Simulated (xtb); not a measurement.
F3Ga, triplet, geometry from GFN2-xTB (such geometries of metal compounds can be far from the true shape) (a higher spin typed on purpose: for a closed-shell molecule this is an excited state).

Here is a job for xtb.
```
$ xtb mol.xyz --gfn 0 --uhf 2 --json

# file mol.xyz
4

Ga    -0.22935533    -0.05016553     0.16489429
F     -1.72400498    -1.24032791    -0.08600818
F      0.69331432     1.52712243    -0.77539039
F      1.82069235    -0.11400212     0.29342934
```

Q: Predict the partial charges in atom order from GFN0-xTB in xtb.

A: Ga1 0.75, F2 -0.27, F3 -0.24, F4 -0.24

Q: Give the total energy at the level GFN0-xTB.

A: -12.8258 Eh
